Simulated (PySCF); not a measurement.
Trends in electronic spectra. Method: PySCF 2.14.0, density-fitted response routines, TDDFT CAM-B3LYP/def2-SVPD, vertical, gas phase, core orbitals frozen in the response. Geometries: GFN2-xTB; one conformer of each isolated species. Triplets are in the Tamm–Dancoff approximation.

Question: Rank by computed S1–T1 gap, highest first.
A. `Cl[C@H]1[C@H]2C=C[C@@H]1C=C2`
B. `C#C[Si@](F)(C#CC)SC`
C. `C#CC1=CS[C@H](F)C[SiH2]1`
D. `C#C[C@@H]1C[Si@@H](F)CC1=S`

Answer: C (1.71 eV), A (1.59 eV), D (0.45 eV), B (0.26 eV).

```csv
SMILES,S1−T1 (eV),S1 (eV),T1 (eV),S1 mainly,T1 mainly,f(S1)
C#CC1=CS[C@H](F)C[SiH2]1,1.71,4.72,3.01,H→L (94%),H→L (92%),0.322
Cl[C@H]1[C@H]2C=C[C@@H]1C=C2,1.59,5.08,3.50,H→L (98%),H→L (85%),0.000
C#C[C@@H]1C[Si@@H](F)CC1=S,0.45,2.49,2.04,H→L (98%),H→L (97%),0.000
C#C[Si@](F)(C#CC)SC,0.26,5.01,4.75,H→L (89%),H→L (64%),0.004
```

H and L stand for HOMO and LUMO. Singlets come from full response and triplets from the Tamm–Dancoff approximation.

Timing: 4 timed runs behind this (TDDFT CAM-B3LYP/def2-SVPD; inputs of 15 to 16 atoms) needed 84 s to 2.6 min of wall time each, on one thread of Arm Neoverse N1 (where recorded). Some hosts were shared with other jobs.
